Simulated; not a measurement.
Values are calculated unless marked as measured or tabulated.
Species: Ac LXXXIV. Configuration: [He] 2s2 2p2. Code: a radial shooting solver on a logarithmic mesh with Libxc functionals. Model: scalar-relativistic Kohn-Sham, PBE, spin-polarised, spherical densities, finite nucleus; open shells are filled with parallel spins first (spin-orbit coupling, left out, can overturn this in heavy ions); Fermi nuclear charge, rms radius 5.6697 fm.

Unscreened Slater integrals over Kohn-Sham orbitals (eV). They are taken over the spin-up orbitals.

\begin{tabular}{lr}
integral & value \\ \hline
F0(2p,2p) & 463.60 \\
F2(2p,2p) & 218.94 \\
F0(2p,2s) & 437.39 \\
G1(2p,2s) & 252.38 \\
F0(2p,1s) & 632.56 \\
G1(2p,1s) & 123.07 \\
F0(2s,2s) & 421.69 \\
F0(2s,1s) & 602.32 \\
G0(2s,1s) & 65.738 \\
F0(1s,1s) & 1824.0 \\
\end{tabular}

Derived for the open shells (J is the average intra-shell exchange parameter used in DFT+U). 2p: J = F2/5 = 43.79 eV.

The calculation behind this took 0.06 s on one thread (processor not recorded).
